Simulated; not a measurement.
Program: an electronic-structure code. Geometries: PBE0-D4/def2-TZVP. ΔE: electronic, gas phase. CCSD(T)/CBS adds triple-zeta CCSD(T) − MP2 to the extrapolated MP2 energy (def2 sets, frozen cores). Functionals use def2-TZVPP. One conformer a species, not always the lowest.

`C[SiH2]C1N=CO1` + `BNC` → `BN(C)[SiH2]C` + `C1=NCO1`  (ligand exchange at the Si–C bond)

Is it downhill or uphill in electronic energy at CCSD(T)/CBS, and by how much? (Estimate.)

Computed: Downhill: ΔE = -10.8 kcal/mol.

What do these levels give: r2SCAN-D4, PBE0-D4, r2SCAN0, HF/def2-SVP, CCSD(T)/def2-SVP, CCSD/def2-TZVPP? (Estimate.)

The calculation gave: r2SCAN-D4 -9.7, PBE0-D4 -9.4, r2SCAN0 -10.4, HF/def2-SVP -11.0, CCSD(T)/def2-SVP -8.8, CCSD/def2-TZVPP -11.4 kcal/mol.

Largest T1 diagnostic among the species: 0.015.

Leaving LDA and LC-ωPBE aside and taking each functional with its dispersion term where it has one, the values, not all of them listed here, spread over 3.4 kcal/mol, from BHLYP-D4 to PBE-D4. From r2SCAN to r2SCAN0 (25 % exact exchange), in def2-TZVPP and without D4, ΔE moves by −0.8 kcal/mol. At CCSD(T), def2-SVP lies +2.0 kcal/mol from the extrapolated value and def2-TZVPP −0.3 kcal/mol.

Wall times of runs on species here (7 to 15 atoms): PBE-D4/def2-TZVPP single point (4 runs), 0.9 to 5.5 s each; CCSD(T)/def2-TZVPP single point (4 runs), 10 s to 25 min each. They ran on 2 to 4 threads of various Arm Neoverse processors. The hosts were shared, so the times are rough. The program was a development build.
